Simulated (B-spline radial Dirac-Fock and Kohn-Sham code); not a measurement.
## Cf²⁺: non-radiative channels of the 3d3/2 vacancy

System: Cf²⁺ in the configuration [Rn] 5f10.

Input file task.json (cfg lists n, l and occupation; rrms is the nuclear radius in fm):

```json
{"items": [{
  "Z": 98,
  "q": 2,
  "cfg": [[1, 0, 2], [2, 0, 2], [2, 1, 6], [3, 0, 2], [3, 1, 6], [3, 2, 10], [4, 0, 2], [4, 1, 6], [4, 2, 10], [4, 3, 14], [5, 0, 2], [5, 1, 6], [5, 2, 10], [5, 3, 10], [6, 0, 2], [6, 1, 6]],
  "A": 251,
  "rrms": 5.8435,
  "do": ["binding", "quiet", "decay"],
  "holes": ["K", "L1", "L2", "L3", "M1", "M2", "M3", "M4", "M5", "N1", "N2", "N3", "N4", "N5", "N6", "N7"]
}]}
```

Command: `python xray_run.py task.json out`

These are calculated numbers from a radial B-spline solver; the model is independent-particle radiative and Coulomb Auger rates from relativistic LDA hole-state orbitals, with Dirac-Fock energies. Kinetic energies are configuration averages from the vacuum level; the two-hole energies are estimated from single-hole states.

```
transition  kinetic energy (eV)  width (meV)  share (%)
   M4-M5O4                54.39          200        4.7
   M4-M5O6                197.0          154        3.6
   M4-N1N4               1611.7          115        2.7
   M4-N2N4               1807.2          104        2.4
   M4-N1N6               2067.3         73.7        1.7
   M4-N3N4               2136.9          193        4.5
   M4-N2N6               2259.6         60.5        1.4
   M4-N2N7               2273.6         35.4        0.8
   M4-N4N4               2437.3          182        4.3
   M4-N4N5               2496.9          353        8.3
   M4-N4N6               2897.4          229        5.4
   M4-N4N7               2909.6          267        6.2
   M4-N5N6               2954.2          277        6.5
   M4-N4O3               3189.0         47.1        1.1
   M4-N4O4               3309.0         62.6        1.5
   M4-N4O5               3321.3         71.2        1.7
   M4-N6N6               3351.4          275        6.4
   M4-N6N7               3366.2          785       18.3
   M4-N5O4               3368.2         48.0        1.1
   M4-N6O4               3766.4         34.4        0.8
   M4-N6O5               3779.1         52.7        1.2
   M4-N6O6               3908.3         37.3        0.9
   M4-N6O7               3910.0         56.7        1.3
   M4-N7O6               3924.0         45.9        1.1
```

The listed channels hold 88 % of the non-radiative rate. Summed by principal shells, of 4.28 eV in all: MNN 71.6 %, MNO 17.0 %, MMO 9.4 %, MOO 1.1 %, MNP 0.6 %, MMP 0.2 %.
